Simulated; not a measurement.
Cost and result up the ladder for CH₃₀Si₂₁, an alloyed nanocrystal cut from the lattice of silicon (1 C, side) (52 atoms). Total charge 0; singlet. Geometry: PBE-D4/def2-SVP.

Cartesian coordinates in Å:
```
C -1.430 -3.156 -1.269
Si 2.242 -2.526 2.337
Si -3.344 -1.479 -3.752
Si 0.417 -1.292 -3.697
Si 0.293 -0.326 -0.130
Si -1.645 1.807 -2.627
Si 4.112 -0.241 -0.151
Si 4.038 0.629 3.597
Si 2.068 2.772 1.120
Si -3.524 -0.502 -0.177
Si -1.770 2.642 1.125
Si 0.200 0.457 3.613
Si -1.408 -2.670 -3.115
Si 2.234 -1.618 0.167
Si -1.552 -1.772 0.039
Si 2.178 -0.781 3.917
Si -3.514 0.402 -2.350
Si 0.339 0.588 -2.291
Si 0.195 1.394 1.460
Si -1.764 3.551 -1.048
Si 4.038 1.518 1.415
Si -3.612 1.210 1.433
H -2.283 -3.852 -1.111
H -0.503 -3.735 -1.058
H 1.040 -3.422 2.514
H 3.482 -3.359 2.548
H -4.578 -2.334 -3.592
H -3.224 -1.087 -5.204
H 1.734 -2.008 -3.520
H 0.282 -0.907 -5.150
H -1.665 2.374 -4.029
H 5.386 -1.029 0.033
H 4.099 0.316 -1.552
H 5.308 -0.153 3.829
H 3.993 1.758 4.598
H 2.007 3.338 -0.278
H 2.041 3.924 2.094
H -4.732 -1.404 -0.043
H -1.807 3.755 2.148
H -1.002 -0.444 3.757
H 0.098 1.548 4.651
H -1.336 -3.933 -3.943
H 2.232 -2.740 -0.849
H -1.518 -2.392 1.417
H 2.223 -1.360 5.313
H -4.773 1.199 -2.606
H 1.537 1.493 -2.457
H -0.582 4.477 -1.199
H -3.022 4.355 -1.268
H 5.249 2.405 1.240
H -3.576 0.635 2.828
H -4.903 1.975 1.273
```

The program on 2 threads of AMD EPYC 7R13 on a shared host and a share (18 GiB) of an NVIDIA H100 80GB HBM3. Times are rough, and most runs start from the orbitals of an earlier one. No level here is sound enough to serve as a yardstick. Binding counts from free atoms at the same level (C triplet, Si triplet, H doublet; other spins of the atoms weren't run), without zero-point energy or a counterpoise term.

LC-ωPBE has ω = 0.4 bohr⁻¹. Correlated methods freeze 106 core orbitals. The rows differ in basis, and correlated rows in double-zeta sets carry the largest basis error. Single mean-field runs in def2-SVP, def2-TZVP are fitted with def2-universal-jkfit.

Correlated methods converge slowly with the basis, most of all in double-zeta sets.

| level | functions | wall time | binding energy per atom (eV) |
| --- | --- | --- | --- |
| PBE-D4/def2-TZVP | 988 | 6.5 s | 3.36 |
| PBE-D4/def2-SVP (with forces) | 542 | 7 s | 3.36 |
| revPBE-D4/def2-SVP | 542 | 7 s | 3.32 |
| MP2/def2-SVP | 542 | 7.5 s | 3.10 |
| LC-ωPBE/def2-SVP | 542 | 7.5 s | 3.29 |
| PBE0-D4/def2-SVP | 542 | 8.5 s | 3.36 |
| CAM-B3LYP-D4/def2-SVP | 542 | 9 s | 3.32 |
| PBE0-D4/def2-TZVP | 988 | 11 s | 3.36 |
| r2SCAN-D4/def2-SVP (with forces) | 542 | 12 s | 3.37 |
